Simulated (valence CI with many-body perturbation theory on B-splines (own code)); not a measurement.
Cf⁵⁷⁺: fill in the table

Computed by relativistic CI+MBPT: five valence electrons over a frozen Dirac-Fock core [Kr], radial functions for each j: 7 s, 7 p, 8 d, 6 f, 4 g, 1 h, with the one-electron correlation potential Σ1 (screened to all orders), the two-electron term Σ2, the three-electron term Σ3, Breit, model QED; selected single and double excitations, second order for the rest, scaled by the run's own slope (own B-spline code, finite nucleus).

The last digits are not significant, and no measured levels were compared; by estimate large intervals hold to a few tenths of a per cent, small ones and those within an open d or f shell to about a per cent. Excitations out of the core, of the other parity, are not computed and may begin above about 204 eV (a cautious bound); beyond it only levels of the ground parity were kept, without lifetimes.

```tsv
Level	E (cm⁻¹)
(4d3/2^4 4d5/2) J=5/2	0
(4d3/2^3 4d5/2^2) J=5/2 [a]	577680
(4d3/2^3 4d5/2^2) J=7/2 [a]	630340
(4d3/2^3 4d5/2^2) J=3/2 [a]	?
(4d3/2^3 4d5/2^2) J=11/2	641110
(4d3/2^3 4d5/2^2) J=9/2	?
(4d3/2^3 4d5/2^2) J=5/2 [b]	683160
(4d3/2^3 4d5/2^2) J=7/2 [b]	701290
(4d3/2^3 4d5/2^2) J=1/2	704890
(4d3/2^3 4d5/2^2) J=3/2 [b]	?
(4d3/2^2 4d5/2^3) J=5/2 [a]	?
(4d3/2^2 4d5/2^3) J=7/2 [a]	?
(4d3/2^2 4d5/2^3) J=11/2	1250900
(4d3/2^2 4d5/2^3) J=9/2 [a]	1257900
(4d3/2^2 4d5/2^3) J=1/2 [a]	1277700
(4d3/2^2 4d5/2^3) J=13/2	?
(4d3/2^2 4d5/2^3) J=3/2 [a]	1286900
(4d3/2^2 4d5/2^3) J=5/2 [b]	1290300
(4d3/2^2 4d5/2^3) J=9/2 [b]	1318700
(4d3/2^2 4d5/2^3) J=7/2 [b]	1328400
```

Levels are named by their leading jj configuration (3d3/2^4 stands for four electrons in 3d with j = 3/2), which in mixed levels can hold well under half, so a name can repeat and another be missing. Letters in brackets count levels of one name in rising energy.

(1) The levels stand in rising order. What does the calculation give for the missing energies?

Answers

(1) (4d3/2^3 4d5/2^2) J=3/2 [a] 638920; (4d3/2^3 4d5/2^2) J=9/2 664960; (4d3/2^3 4d5/2^2) J=3/2 [b] 789470; (4d3/2^2 4d5/2^3) J=5/2 [a] 1201300; (4d3/2^2 4d5/2^3) J=7/2 [a] 1244900; (4d3/2^2 4d5/2^3) J=13/2 1278400.

Run time: the run behind this took 6.2 min on one thread of Intel Xeon at 2.3 GHz. The host was shared with other jobs, which can slow a run.
